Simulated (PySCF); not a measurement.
Compound: Au(pzH)(SMe), C4H7AuN2S (singlet state).
Bonds: Au1–N2, Au1–S11, N2–C3, N2–N6, C3–C4, C4–C5, C5–N6, S11–C12. Hydrogens: H7 on C3; H8 on C4; H9 on C5; H10 on N6; H13, H14, H15 on C12.

Computed, not measured: PySCF, PBE0-D3(BJ)/def2-SVP geometry optimisation, gas phase, def2 core potentials past Kr.

Question: How far are the bound atoms from Au1?

Answer: 2 atoms: N2 2.093 Å, S11 2.266 Å. The nearest atom not counted as bound is N6, at 3.02 Å.

Question: What is the shape at Au1?

Answer: Almost linear: angle 177.6°.

Question: What are the other bond lengths?

Answer: N2–C3 1.331 Å; N2–N6 1.333 Å; C3–C4 1.405 Å; C3–H7 1.088 Å; C4–C5 1.384 Å; C4–H8 1.086 Å; C5–N6 1.345 Å; C5–H9 1.087 Å; N6–H10 1.013 Å; S11–C12 1.824 Å; C12–H13, C12–H14, C12–H15 1.099 Å.

Question: Give some angles away from the centre.

Answer: Au1–N2–C3 131.3°, Au1–N2–N6 122.4°, C3–N2–N6 106.3°, N2–C3–C4 110.2°, C3–C4–C5 104.8°, C4–C5–N6 106.7°, N2–N6–C5 112.0°, Au1–S11–C12 104.2°.

Question: What are the rotational constants (commonest isotopes, rigid rotor)?

Answer: A = 5441, B = 477.9, C = 468.9 MHz: a near-prolate asymmetric top.

Point group: C1 (no symmetry element, even within 0.4 Å). Charge 0, singlet. Whether it is a minimum is left open (no frequencies).

Cost: the PBE0-D3(BJ)/def2-SVP geometry optimisation behind this (15 atoms in its input) took 2.5 min on one thread of Arm Neoverse V1, with a peak memory of 0.73 GiB. The host was shared with other jobs, which can slow a run.
